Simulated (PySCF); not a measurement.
PySCF input (M06-L/def2-TZVPD):

```python
from pyscf import gto, scf, dft

mol = gto.M(
    atom='''
    C     0.57500851   -0.22014435    0.55248107
    Br    0.51580817    1.53752789   -0.06876880
    Br   -0.64155995   -1.48937393   -0.07032324
    H     0.95126138   -0.36452261    1.55333530
    ''',
    basis='def2-tzvpd',
    charge=0,
    spin=1,
    verbose=4,
)

mf = dft.UKS(mol, xc='m06l').density_fit(auxbasis='def2-universal-jkfit')
mf.grids.level = 4
mf.conv_tol = 1e-9
mf.max_cycle = 100
mf.max_memory = 1500
mf.kernel()
if not mf.converged:
    mf = mf.newton()
    mf.kernel(mf.make_rdm1())
for _ in range(2):
    mo, _, stable, _ = mf.stability(return_status=True)
    if stable:
        break
    mf.kernel(mf.make_rdm1(mo, mf.mo_occ))
mf.analyze()
```

Output:

```
PySCF version 2.14.0

[INPUT] verbose = 4
[INPUT] num. atoms = 4
[INPUT] num. electrons = 77
[INPUT] charge = 0
[INPUT] spin (= nelec alpha-beta = 2S) = 1
[INPUT] symmetry False subgroup None
[INPUT] Mole.unit = angstrom
[INPUT] Symbol           X                Y                Z      unit          X                Y                Z       unit  Magmom
[INPUT]  1 C      0.575008510000  -0.220144350000   0.552481070000 AA    1.086608603194  -0.416012529370   1.044037911307 Bohr   0.0
[INPUT]  2 Br     0.515808170000   1.537527890000  -0.068768800000 AA    0.974736174113   2.905506620980  -0.129954197915 Bohr   0.0
[INPUT]  3 Br    -0.641559950000  -1.489373930000  -0.070323240000 AA   -1.212372597990  -2.814508824767  -0.132891663792 Bohr   0.0
[INPUT]  4 H      0.951261380000  -0.364522610000   1.553335300000 AA    1.797623481076  -0.688847899112   2.935378296619 Bohr   0.0

nuclear repulsion = 336.737560602955
number of shells = 56
number of NR pGTOs = 287
number of NR cGTOs = 160
basis = def2-tzvpd
ecp = {}

******** <class 'pyscf.df.df_jk.DFUKS'> ********
method = DFUKS
initial guess = minao
damping factor = 0
level_shift factor = 0
DIIS = <class 'pyscf.scf.diis.CDIIS'>
diis_start_cycle = 1
diis_space = 8
diis_damp = 0
SCF conv_tol = 1e-09
SCF conv_tol_grad = None
SCF max_cycles = 100
direct_scf = False
number electrons alpha = 39  beta = 38
XC library pyscf.dft.libxc version 7.1.2
    S. Lehtola, C. Steigemann, M. J. T. Oliveira, and M. A. L. Marques,  SoftwareX 7, 1–5 (2018)
XC functionals = m06l
    Y. Zhao and D. G. Truhlar,  J. Chem. Phys. 125, 194101 (2006)
    Y. Zhao and D. G. Truhlar,  J. Chem. Phys. 125, 194101 (2006)
    Y. Zhao and D. G. Truhlar,  Theor. Chem. Acc. 120, 215 (2008)
radial grids:
    Treutler-Ahlrichs [JCP 102, 346 (1995); DOI:10.1063/1.469408] (M4) radial grids

becke partition: Becke, JCP 88, 2547 (1988); DOI:10.1063/1.454033
pruning grids: <function nwchem_prune>
grids dens level: 4
symmetrized grids: False
atomic radii adjust function: <function treutler_atomic_radii_adjust>
small_rho_cutoff = 0
Set gradient conv threshold to 3.16228e-05
tot grids = 104688
init E= -5184.91293496351
  alpha nocc = 39  HOMO = -0.174205765955541  LUMO = -0.0678634389623802
  beta  nocc = 38  HOMO = -0.285161597111875  LUMO = -0.174205765955538

WARN: HOMO -0.174205765955541 >= LUMO -0.174205765955538

cycle= 1 E= -5186.76348317491  delta_E= -1.85  |g|= 0.253  |ddm|= 1.78
[...]
  beta  nocc = 38  HOMO = -0.271529760937938  LUMO = -0.113237070477709
  HOMO = -0.189137925566  LUMO = -0.113237070478  gap/eV = 2.06537
Extra cycle  E= -5186.7767799502  delta_E= -3.64e-12  |g|= 3.13e-06  |ddm|= 1.2e-05
converged SCF energy = -5186.7767799502  <S^2> = 0.75752984  2S+1 = 2.0075157
uhf_internal: lowest eigs of H = [0.5685692  0.57928979 0.59510836]
<class 'pyscf.df.df_jk.DFUKS'> wavefunction is stable in the internal stability analysis
**** SCF Summaries ****
Total Energy =                       -5186.776779950201671
Nuclear Repulsion Energy =             336.737560602954545
One-electron Energy =                -7888.290990672588123
Two-electron Energy =                 2364.776650119431451
Two-electron Coulomb Energy =         2553.100986748689138
DFT Exchange-Correlation Energy =     -188.324336629257886
HOMO-LUMO gap [eV] =                     2.065367467051064
**** MO energy ****
                             alpha | beta                alpha | beta
MO #1   energy= -482.138620578925  | -482.138372120909  occ= 1 | 1
MO #2   energy= -482.138616737488  | -482.138368256701  occ= 1 | 1
MO #3   energy= -62.395247678026   | -62.3950573563247  occ= 1 | 1
MO #4   energy= -62.3952440903321  | -62.3950537401956  occ= 1 | 1
MO #5   energy= -56.1020904466884  | -56.101969267506   occ= 1 | 1
MO #6   energy= -56.1020822595142  | -56.1019610985104  occ= 1 | 1
MO #7   energy= -56.0985730325956  | -56.0978759572011  occ= 1 | 1
MO #8   energy= -56.0985682167778  | -56.0978711037599  occ= 1 | 1
MO #9   energy= -56.0978390189814  | -56.0976587448573  occ= 1 | 1
MO #10  energy= -56.0978354451816  | -56.0976551388352  occ= 1 | 1
MO #11  energy= -10.1508298590495  | -10.1377845825348  occ= 1 | 1
MO #12  energy= -8.71838883847998  | -8.71814542812133  occ= 1 | 1
MO #13  energy= -8.71838558991503  | -8.71814217403573  occ= 1 | 1
MO #14  energy= -6.49264935462192  | -6.49253665365944  occ= 1 | 1
MO #15  energy= -6.4926459967314   | -6.49253331395842  occ= 1 | 1
MO #16  energy= -6.48020803264423  | -6.47963042576028  occ= 1 | 1
MO #17  energy= -6.48020440162808  | -6.47962676874807  occ= 1 | 1
MO #18  energy= -6.47842988842695  | -6.47824859302777  occ= 1 | 1
MO #19  energy= -6.47842709916437  | -6.47824577860743  occ= 1 | 1
MO #20  energy= -2.56315910541871  | -2.56303909052958  occ= 1 | 1
MO #21  energy= -2.56313406513167  | -2.5630145389841   occ= 1 | 1
MO #22  energy= -2.56057931691034  | -2.56006068606009  occ= 1 | 1
MO #23  energy= -2.56057116254196  | -2.56005279690991  occ= 1 | 1
MO #24  energy= -2.55933309511711  | -2.55925604156799  occ= 1 | 1
MO #25  energy= -2.55931455098791  | -2.55923737576458  occ= 1 | 1
MO #26  energy= -2.55010302511926  | -2.54956122152606  occ= 1 | 1
MO #27  energy= -2.55009964253712  | -2.54955785285039  occ= 1 | 1
MO #28  energy= -2.5500533578956   | -2.54953368281321  occ= 1 | 1
MO #29  energy= -2.55005021040069  | -2.54953042468787  occ= 1 | 1
MO #30  energy= -0.820091583624777 | -0.804644883555923 occ= 1 | 1
MO #31  energy= -0.751274606155654 | -0.746068910974667 occ= 1 | 1
MO #32  energy= -0.599880831481318 | -0.570668739003715 occ= 1 | 1
MO #33  energy= -0.431341191873475 | -0.419144368703982 occ= 1 | 1
MO #34  energy= -0.402448948460997 | -0.393129497820269 occ= 1 | 1
MO #35  energy= -0.35287345398725  | -0.321210402309148 occ= 1 | 1
MO #36  energy= -0.289564155961438 | -0.281887707873795 occ= 1 | 1
MO #37  energy= -0.284319962615015 | -0.277212674684591 occ= 1 | 1
MO #38  energy= -0.273524849622648 | -0.271529760937938 occ= 1 | 1
MO #39  energy= -0.189137925565834 | -0.113237070477709 occ= 1 | 0
MO #40  energy= -0.0606164942753686 | -0.0454241803714091 occ= 0 | 0
MO #41  energy= -0.000255187359269291 | 0.00735629914421048 occ= 0 | 0
MO #42  energy= 0.0210874907340204 | 0.0230046492959375 occ= 0 | 0
MO #43  energy= 0.0251164047213033 | 0.0308248534268027 occ= 0 | 0
MO #44  energy= 0.030648590897984  | 0.0361269020369307 occ= 0 | 0
MO #45  energy= 0.0328913287308161 | 0.0449105588657788 occ= 0 | 0
MO #46  energy= 0.0538858528979308 | 0.0627100251200441 occ= 0 | 0
MO #47  energy= 0.0585186644925747 | 0.0672071313211635 occ= 0 | 0
MO #48  energy= 0.0609105487431311 | 0.0672901619041895 occ= 0 | 0
MO #49  energy= 0.0913642482761539 | 0.0927796745882786 occ= 0 | 0
MO #50  energy= 0.113728164159907  | 0.114453448270613  occ= 0 | 0
MO #51  energy= 0.120967673131329  | 0.121126895435504  occ= 0 | 0
MO #52  energy= 0.126699421307491  | 0.127407749503957  occ= 0 | 0
MO #53  energy= 0.152363719479215  | 0.153379760620102  occ= 0 | 0
MO #54  energy= 0.156396327306261  | 0.154414468140497  occ= 0 | 0
MO #55  energy= 0.162607841118691  | 0.165442629565075  occ= 0 | 0
MO #56  energy= 0.16420064332301   | 0.172102947936318  occ= 0 | 0
MO #57  energy= 0.191865677257103  | 0.193718630219158  occ= 0 | 0
MO #58  energy= 0.194973699171995  | 0.196829444396087  occ= 0 | 0
MO #59  energy= 0.213561615309887  | 0.216585035627718  occ= 0 | 0
MO #60  energy= 0.222868463111931  | 0.223752763652948  occ= 0 | 0
MO #61  energy= 0.237152091521286  | 0.237709929262922  occ= 0 | 0
MO #62  energy= 0.241808908248468  | 0.243116446864999  occ= 0 | 0
MO #63  energy= 0.254054531271405  | 0.253240142496342  occ= 0 | 0
MO #64  energy= 0.269919749829338  | 0.269940410653262  occ= 0 | 0
MO #65  energy= 0.295574421659184  | 0.300379522210693  occ= 0 | 0
MO #66  energy= 0.315018154362347  | 0.315907396314266  occ= 0 | 0
MO #67  energy= 0.321616294630681  | 0.32128371525805   occ= 0 | 0
MO #68  energy= 0.339507395616606  | 0.340209468756101  occ= 0 | 0
MO #69  energy= 0.345363978574091  | 0.349733346363885  occ= 0 | 0
MO #70  energy= 0.349704892998893  | 0.349736037976945  occ= 0 | 0
MO #71  energy= 0.365818759540348  | 0.363771552513707  occ= 0 | 0
MO #72  energy= 0.372260682125799  | 0.377792480988315  occ= 0 | 0
MO #73  energy= 0.383792246264997  | 0.385628728953947  occ= 0 | 0
MO #74  energy= 0.406842012948697  | 0.406612259616845  occ= 0 | 0
MO #75  energy= 0.428971583049424  | 0.445213204773445  occ= 0 | 0
MO #76  energy= 0.444345766662146  | 0.451185019182625  occ= 0 | 0
MO #77  energy= 0.450089021693067  | 0.457562359231406  occ= 0 | 0
MO #78  energy= 0.46090105428507   | 0.468701830478627  occ= 0 | 0
MO #79  energy= 0.464049581889064  | 0.470116026078149  occ= 0 | 0
MO #80  energy= 0.477525951943561  | 0.479406902090471  occ= 0 | 0
MO #81  energy= 0.508949357250532  | 0.509919734354758  occ= 0 | 0
MO #82  energy= 0.511265814258354  | 0.515582543301935  occ= 0 | 0
MO #83  energy= 0.514318158017928  | 0.517729323524095  occ= 0 | 0
MO #84  energy= 0.551119650174008  | 0.553973935213504  occ= 0 | 0
MO #85  energy= 0.55185908895121   | 0.562014187413508  occ= 0 | 0
MO #86  energy= 0.594697497351447  | 0.601866595239343  occ= 0 | 0
MO #87  energy= 0.624048051409446  | 0.624671141869293  occ= 0 | 0
MO #88  energy= 0.648112649910715  | 0.648188963198511  occ= 0 | 0
MO #89  energy= 0.680803536731386  | 0.663668667218189  occ= 0 | 0
MO #90  energy= 0.718195518940142  | 0.719415712909658  occ= 0 | 0
MO #91  energy= 0.834912742541789  | 0.853441565673055  occ= 0 | 0
MO #92  energy= 0.907548170463034  | 0.934959683521964  occ= 0 | 0
MO #93  energy= 0.962578483675845  | 0.987632344154323  occ= 0 | 0
MO #94  energy= 0.992980170168314  | 0.998621405216417  occ= 0 | 0
MO #95  energy= 1.01405291661895   | 1.02741723628938   occ= 0 | 0
MO #96  energy= 1.22277197701293   | 1.22254520290243   occ= 0 | 0
MO #97  energy= 1.2792206186685    | 1.27947626586195   occ= 0 | 0
MO #98  energy= 1.38722431153633   | 1.39737614862304   occ= 0 | 0
MO #99  energy= 1.40007672601278   | 1.39959985359831   occ= 0 | 0
MO #100 energy= 1.42239863707147   | 1.42391228429534   occ= 0 | 0
MO #101 energy= 1.43794768749994   | 1.44341154642191   occ= 0 | 0
MO #102 energy= 1.46353795711468   | 1.46566197788479   occ= 0 | 0
MO #103 energy= 1.47766024381219   | 1.48464746392491   occ= 0 | 0
MO #104 energy= 1.48502909922547   | 1.49008153774177   occ= 0 | 0
[...]
```

It need not be the lowest isomer of its formula.
